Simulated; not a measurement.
Polarisability of the actinium ion Ac3+, [Rn], at imaginary frequency. Calculated with a radial shooting solver on a logarithmic mesh with Libxc functionals: scalar-relativistic Kohn-Sham, PBE, spin-polarised, spherical densities, finite nucleus; Fermi nuclear charge, rms radius 5.6697 fm. Response by self-consistent Sternheimer equations with the Hartree and adiabatic LDA kernel, the relativistic mass of each level held fixed and spin-orbit coupling left out.

w (hartree),alpha1(iw) (bohr^3),alpha2(iw) (bohr^5)
0.00266,10.05,42.50
0.0143,10.04,42.50
0.0360,10.03,42.45
0.0697,9.992,42.30
0.118,9.893,41.93
0.186,9.675,41.11
0.280,9.245,39.48
0.413,8.472,36.54
0.605,7.240,31.77
0.892,5.582,25.11
1.35,3.788,17.37
2.12,2.245,10.08
3.59,1.138,4.659
6.94,0.4381,1.566
17.5,0.1030,0.2918

Static values: alpha1 = 10.05 bohr^3 (1.489 angstrom^3; uncoupled 17.06), alpha2 = 42.51 bohr^5, alpha3 = 328.1 bohr^7. C6 = 79.77, C8 = 1732, triple-dipole C9 = 571.7 atomic units. One-pole (London) frequency 4 C6 / (3 alpha1^2) = 1.054 hartree, against 1.516 for minus the highest occupied eigenvalue.

Run time: the run behind this needed 1.7 s of wall time on one thread (processor not recorded).
